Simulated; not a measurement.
Results of a calculation; reference values are marked as such.
All-electron atom: Ds I in [Rn] 5f14 6d7 7s1 7p2 (a chosen configuration; the ground configuration is not known). Level of theory: Dirac Kohn-Sham, LDA (Slater exchange, Perdew-Wang correlation), spin-unpolarised, spherical densities, point nucleus; open shells are shared between the two j in proportion to 2j + 1 (a radial shooting solver on a logarithmic mesh with Libxc functionals).

Unscreened Slater integrals over Kohn-Sham orbitals (hartree). Large and small components are both included.

| integral | value |
|---|---|
| F0(7p3/2,7p3/2) | 0.21358 |
| F2(7p3/2,7p3/2) | 0.11300 |
| F0(7p3/2,7p1/2) | 0.24230 |
| G2(7p3/2,7p1/2) | 0.10825 |
| F0(7p3/2,6d5/2) | 0.26707 |
| F2(7p3/2,6d5/2) | 0.083628 |
| G1(7p3/2,6d5/2) | 0.040709 |
| G3(7p3/2,6d5/2) | 0.031042 |
| F0(7p3/2,7s1/2) | 0.25711 |
| G1(7p3/2,7s1/2) | 0.10214 |
| F0(7p1/2,7p1/2) | 0.29186 |
| F0(7p1/2,6d5/2) | 0.34650 |
| G3(7p1/2,6d5/2) | 0.080597 |
| F0(7p1/2,7s1/2) | 0.32232 |
| G1(7p1/2,7s1/2) | 0.20786 |
| F0(6d5/2,6d5/2) | 0.48678 |
| F2(6d5/2,6d5/2) | 0.25630 |
| F4(6d5/2,6d5/2) | 0.17058 |
| F0(6d5/2,7s1/2) | 0.40877 |
| G2(6d5/2,7s1/2) | 0.15453 |
| F0(7s1/2,7s1/2) | 0.36706 |

Run time: the run behind this took 0.23 s on one thread (processor not recorded).
